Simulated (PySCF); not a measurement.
Structure problem from calculated spectra and properties.

Elements present: C, Ge, H, O and Si. Monoisotopic mass: 181.9638 u.

* Polarisability: 125.4 au [B3LYP/def2-SVPD]
* Valence photoelectron: vertical ionisation energy: 9.14 eV [ΔSCF B3LYP/def2-SVPD]
* UV, strongest line: among the 10 lowest singlet transitions: S7 at 6.91 eV (179 nm, f = 0.292) [TDDFT B3LYP/def2-SVPD]
* 1H NMR: chemical shifts (computed TMS as zero) by class: 5.57 (1 H), 3.59 (1 H), 3.55 (3 H), 3.49 (3 H), 3.46 (1 H), 1.27 (3 H) ppm [GIAO B97-2/pcSseg-1]
* 13C NMR: chemical shifts (computed TMS as zero) by class: 65.2 (1 C), 20.4 (1 C) ppm [GIAO B97-2/pcSseg-1]
* Triplet: lowest triplet excitation (Tamm–Dancoff): 5.15 eV [TDA B3LYP/def2-SVPD]
* NMR, other nuclei: isotropic shieldings of nuclei other than C and H, by class: 312 (1 O), 360 (1 Si), 464 (1 Si), 1656 (1 Ge) ppm [GIAO B97-2/pcSseg-1]
* UV, first state: lowest singlet excitation: 5.70 eV (217 nm, f = 0.031) [TDDFT B3LYP/def2-SVPD]
* Rotational structure: rotational constants A, B, C: 1.559, 0.777, 0.550 GHz [PBE0-D3(BJ)/def2-SVP]
* Dipole: 1.18 D [B3LYP/def2-SVPD]

Gas-phase values; electronic properties from PySCF, density fitting. Levels stand in brackets. Geometry: PBE0-D3(BJ)/def2-SVP, one conformer, isolated molecule. The calculation is non-relativistic and has no spin–orbit coupling, an omission that weighs most on germanium. Each NMR value is the plain mean over a class of atoms that symmetry, rotation or inversion makes alike.

**Question.** Which formula fits the mass and the elements?

**Answer.** C2H12GeOSi2 (calculated 181.9638). No other formula that holds each of these elements comes within 0.0003 u with a fitting electron parity and a possible valence count.

**Question.** Propose a structure and show how it fits.

**Answer.** Numbering: `[CH3:1][CH2:2][O:3][Si@H:4]([SiH3:5])[GeH3:6]`. 2 carbons fall into 2 classes; from least to most shielded: sp3 carbon bound to oxygen [C2] (65.2 ppm), methyl carbon [C1] (20.4 ppm). Hydrogen classes from least to most shielded: 1 H on an oxygen-bound silicon, Si4 (5.57 ppm), 1 H on an sp3 carbon bound to oxygen, C2 (3.59 ppm), 3 H on a germanium bonded to Si and 3 H, Ge6 (3.55 ppm), 3 H on an SiH3 silicon, Si5 (3.49 ppm, a mean of values up to 0.6 ppm apart in this geometry), 1 H on an sp3 carbon bound to oxygen, C2 (3.46 ppm), 3 H on a methyl carbon, C1 (1.27 ppm). The other shieldings belong to: 312 ppm, silyl ether oxygen [O3]; 360 ppm, oxygen-bound silicon [Si4]; 464 ppm, SiH3 silicon [Si5]; 1656 ppm, germanium bonded to Si and 3 H [Ge6]. S1 is mainly HOMO→LUMO (weight 0.92); the largest Löwdin shares of the orbital it empties are 0.22 on the SiH3 silicon, 0.22 on the silyl ether oxygen, 0.22 on the oxygen-bound silicon and 0.11 on the germanium bonded to Si and 3 H, of the orbital it fills 0.27 on the oxygen-bound silicon, 0.19 on the SiH3 silicon, 0.17 on the germanium bonded to Si and 3 H and 0.06 on a Ge–H hydrogen. The optimised geometry has point group C1 and is an asymmetric top. Structure: `[SiH3][Si@H]([GeH3])OCC`. Computed isomers that give other values at the same levels: `CO[Si@@H]([SiH3])[GeH2][CH3]` (13C chemical shifts (computed TMS as zero) by class: 56.1 (1 C), -8.4 (1 C) ppm); `C[C@@H]([SiH3])[SiH2][O][GeH3]` (13C chemical shifts (computed TMS as zero) by class: 13.2 (1 C), 4.8 (1 C) ppm); `CCO[SiH2][SiH2][GeH3]` (1H chemical shifts (computed TMS as zero) by class: 5.12 (2 H), 3.59 (3 H), 3.59 (2 H), 3.45 (2 H), 1.28 (3 H) ppm). The assignments are read from this structure; whether some other isomer fits the data as well wasn't checked. The mirror image fits equally. NMR values of atoms bound to Ge lack the spin–orbit term that these neighbours bring.

Shape of the structure used: `[CH3:1][CH2:2][O:3][Si@H:4]([SiH3:5])[GeH3:6]`: C1–C2–O3–Si4 -174°, C2–O3–Si4–Si5 -58°.

Wall time of the runs with 18 atoms in the input: B97-2/pcSseg-1 NMR shielding (4 runs), 32 to 59 s each; TDDFT B3LYP/def2-SVPD, 5.3 min; PBE0-D3(BJ)/def2-SVP geometry optimisation, 7.7 min. They ran on one thread of various Arm Neoverse processors. This isn't a like-for-like benchmark. The hosts were shared with other jobs.
